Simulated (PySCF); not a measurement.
# Si 2p3/2 core levels and what the atom is bonded to

Gas-phase molecules, one conformer each, relaxed by PBE0-D3(BJ)/def2-SVP with no frequency check. Core levels by delta-SCF with SCAN, pcX-2 on the ionised atom and pcseg-1 elsewhere, spin-free X2C (2p3/2 is the spin-free 2p value less a third of a first-order spin-orbit splitting); energies from the vacuum level.

```tsv
structure (SMILES)	Si bonded to	mean electronegativity of these (Pauling)	Si 2p3/2 (eV)
[SiH3][S][GeH]([Cl])[GeH3]	1 S + 3 H	2.29	107.33
[SiH3]O[SiH]([SiH3])[SiH3]	1 O + 2 Si + 1 H	2.36	106.92
O[Si]([SiH3])([SiH3])Cl	1 Cl + 1 O + 2 Si	2.60	107.63
[AsH2][SiH]1N[SiH2]N[SiH2]N1	1 As + 2 N + 1 H	2.62	106.81
[AsH2][SiH]1O[SiH2]O[SiH2]O1	1 As + 2 O + 1 H	2.82	?
C[Si](O)(N[SiH3])N[SiH3]	1 C + 2 N + 1 O	3.02	107.17
C[Si](Cl)(N[SiH3])O[SiH3]	1 C + 1 Cl + 1 N + 1 O	3.05	107.99
O[Si]1([GeH3])O[SiH2]O[SiH2]O1	1 Ge + 3 O	3.08	108.11
Cl[Si]1(Cl)O[Si](Cl)(Cl)O1	2 Cl + 2 O	3.30	110.20
```

**Question.** Fit a straight line to the complete rows and predict the core level of Si in [AsH2][SiH]1O[SiH2]O[SiH2]O1, bonded to 1 As + 2 O + 1 H.

**Answer.** E = 101.892 + 2.107·χ (8 points, rms 0.71 eV, correlation 0.719). At 2.82 this gives 107.83 eV; the calculation itself gave 107.94 eV, so the fit is off by 0.11. The points scatter widely, so the line says little.

For scale, for [AsH2][SiH]1O[SiH2]O[SiH2]O1: run time: 37 s on 1 thread of Arm Neoverse V2 (aarch64), shared host, peak memory 0.67 GiB, launched as `OMP_NUM_THREADS=1 python cluster_run.py task.json out`.
